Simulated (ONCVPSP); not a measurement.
Transferability test, ONCV potential for astatine

```
Element                 : At (Z = 85)
Generator               : ONCVPSP 4.0.1
Type                    : optimised norm-conserving Vanderbilt (ONCV)
Functional              : PBE
Relativity              : scalar-relativistic
Frozen core             : [Xe] 4f14
Valence charge          : 17
Reference configuration : 5d10 6s2 6p4 (charge +1)
Partial waves           : 6s: rc 1.70 bohr, ncon 4, nbas 8, qcut 3.1 1/bohr, 3 projectors, debl 2.9 Ha; 6p: rc 1.90 bohr, ncon 3, nbas 6, qcut 3.9 1/bohr, 2 projectors, debl 1.3 Ha; 5d: rc 1.80 bohr, ncon 5, nbas 10, qcut 9.3 1/bohr, 1 projector
Local potential         : polynomial inside 1.65 bohr (lpopt 4, dvloc0 4 Ha)
Core correction         : none
```

Energies are relative to the spin-unpolarised reference configuration 5d10 6s2 6p4; without spin polarisation the order of configurations can differ from experiment.

| valence configuration | charge | ΔE all-electron (eV) | error AE − PS (meV) |
| --- | --- | --- | --- |
| 5d10 6s2 6p3 | +2 | 18.703 | -9.5 |
| 5d10 6s2 6p2 | +3 | 46.330 | -21 |

(1) What are ΔE and the potential's error for 5d10 6s2 6p5?

(2) What are ΔE and the potential's error for 5d9 6s2 6p5?

Levels in the configuration 5d10 6s2 6p2:

```
level  all-electron (eV)  pseudo (eV)
   5d            -69.614      -69.462
   6s            -47.285      -47.266
   6p            -32.303      -32.297
```

Note: ghosts flagged at negative energy: s at -1555.7 eV; GHOST(+) flagged for s at 211.8 eV. A true bound ghost makes a file unfit for plane-wave use.

Results:

(1) ΔE = -10.485 eV all-electron; the error (AE − PS) is +5.2 meV.

(2) ΔE = 35.884 eV all-electron; the error (AE − PS) is -251 meV.

Run time: the ONCVPSP run behind this took 3.1 s (wall time) on one thread (processor not recorded).
